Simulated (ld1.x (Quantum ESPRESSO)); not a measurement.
# tungsten (W): TM pseudisation with PBE, scalar-relativistic reference atom.

W (Z = 74), norm-conserving Troullier–Martins (Kleinman–Bylander form), made with ld1.x (Quantum ESPRESSO) 7.5 (PBE, scalar-relativistic). Core [Xe] 4f14, reference 5d3 6s0 6p0 (charge +3). Waves: 6s (bound, empty): rc 2.55 bohr; 6p (bound, empty): rc 2.85 bohr; 5d (bound): rc 1.50 bohr. Local part: the d channel. Core correction: Bessel-smoothed model core, default radius (core density twice the valence density).

Q: Estimate the cutoffs (Ry, on a coarse ladder) from which the occupation-weighted sum of valence levels, in a spherical-Bessel basis at the reference potential, stays within 10 and 1 mRy of its value at 400 Ry.

A: 30 Ry and 50 Ry.

Q: Does the potential have ghost states?

A: Ghost states, extra bound levels that the all-electron valence spectrum of the same l lacks: s at -66.4 eV, p at -26.5 eV. A true bound ghost makes a file unfit for plane-wave use.

Its largest configuration-test error is -217 meV (5d5 6s1 6p0). 1 of 7 tests not solved or not reliable. Not counted: 5d4 6s0 6p2 (solver errors, printed error +10.9 eV).

Cost: the calculation behind this took 2.2 s of wall time on one thread (processor not recorded).
